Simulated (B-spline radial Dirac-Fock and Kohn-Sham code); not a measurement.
Auger decay of the 2s hole in Cf³⁺

System: the Cf³⁺ ion, 1s2 2s2 2p6 3s2 3p6 3d10 4s2 4p6 4d10 4f14 5s2 5p6 5d10 5f9 6s2 6p6.

Input file task.json (cfg lists n, l and occupation; rrms is the nuclear radius in fm):

```json
{"items": [{
  "Z": 98,
  "q": 3,
  "cfg": [[1, 0, 2], [2, 0, 2], [2, 1, 6], [3, 0, 2], [3, 1, 6], [3, 2, 10], [4, 0, 2], [4, 1, 6], [4, 2, 10], [4, 3, 14], [5, 0, 2], [5, 1, 6], [5, 2, 10], [5, 3, 9], [6, 0, 2], [6, 1, 6]],
  "A": 251,
  "rrms": 5.8435,
  "do": ["binding", "quiet", "decay"],
  "holes": ["K", "L1", "L2", "L3", "M1", "M2", "M3", "M4", "M5", "N1", "N2", "N3", "N4", "N5", "N6", "N7"]
}]}
```

Launch: `python xray_run.py task.json out`

Calculated with a B-spline atomic structure program, using independent-particle radiative and Coulomb Auger rates from relativistic LDA hole-state orbitals, with Dirac-Fock energies. Kinetic energies are configuration averages from the vacuum level; the two-hole energies are estimated from single-hole states.

```csv
transition,kinetic energy (eV),width (meV),share (%)
L1-L2N6,288.7,197,1.4
L1-L2N7,305.6,264,1.9
L1-L3M3,823.3,420,3.0
L1-L3M4,1439.6,3380,24.6
L1-L3M5,1689.9,4020,29.2
L1-L3N1,4195.3,252,1.8
L1-L3N4,5024.2,556,4.0
L1-L3N5,5087.6,645,4.7
L1-L3N6,5490.2,334,2.4
L1-L3N7,5507.2,395,2.9
L1-L3O5,5925.6,129,0.9
L1-M1M2,12768.5,188,1.4
L1-M1M3,14005.7,255,1.8
L1-M1M4,14626.0,182,1.3
L1-M1M5,14865.5,210,1.5
L1-M4M5,17136.9,278,2.0
```

Coster-Kronig rates are the weakest part of this model and often come out 1.5 to 2.5 times too large. The listed channels hold 85 % of the non-radiative rate. Summed by principal shells, of 13.8 eV in all: LLM 56.8 %, LLN 20.8 %, LMM 10.4 %, LLO 5.0 %, LMN 4.7 %, LMO 1.0 %.
